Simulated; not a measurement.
Start from `C[SiH](O)CF` and change one atom or group to get `O[SiH](Cl)CF`.

PBE0-D4/def2-TZVP geometries, multiplicity 1. Each molecule was computed in one conformer, which needn't be the lowest.

```csv
property,`C[SiH](O)CF`
HOMO energy (PBE0/def2-TZVPP) / eV,-8.14
size of the dipole moment (B3LYP/def2-TZVPP) / D,0.85
HOMO–LUMO gap (PBE0/def2-TZVPP) / eV,8.58
size of the dipole moment (ωB97M-V/def2-TZVPP) / D,0.84
HOMO energy (B3LYP/def2-TZVPP) / eV,-7.94
LUMO energy (PBE/def2-TZVPP) / eV,-0.49
```

(1) Give the same properties after the change, and the shifts. (An estimate is asked.)

## Answers

(1) Computed: 
| property | `O[SiH](Cl)CF` | shift |
| --- | --- | --- |
| HOMO energy (PBE0/def2-TZVPP) / eV | -8.61 | -0.47 |
| size of the dipole moment (B3LYP/def2-TZVPP) / D | 1.44 | 0.59 |
| HOMO–LUMO gap (PBE0/def2-TZVPP) / eV | 8.62 | 0.04 |
| size of the dipole moment (ωB97M-V/def2-TZVPP) / D | 1.42 | 0.58 |
| HOMO energy (B3LYP/def2-TZVPP) / eV | -8.40 | -0.46 |
| LUMO energy (PBE/def2-TZVPP) / eV | -0.94 | -0.45 |

Dipoles are sizes alone; their direction can turn.

B3LYP here is the variant with VWN-RPA as its local correlation; programs differ in this.

Positive LUMOs are unbound, so they and the gaps depend on the basis.

Wall times of runs on species here (9 to 12 atoms): PBE0-D4/def2-TZVPP single point (2 runs), 2.9 to 3.4 s each; B97M-V/def2-TZVPP single point, 8.5 s; PBE0-D4/def2-TZVP relaxation (2 runs), 34 to 42 s each; PBE0-D4/def2-TZVP vibrational analysis, 2.9 min. They ran on 4 threads of Arm Neoverse V1 or Intel Xeon Platinum 8259CL. The hosts were shared with other jobs. The program was a development build.
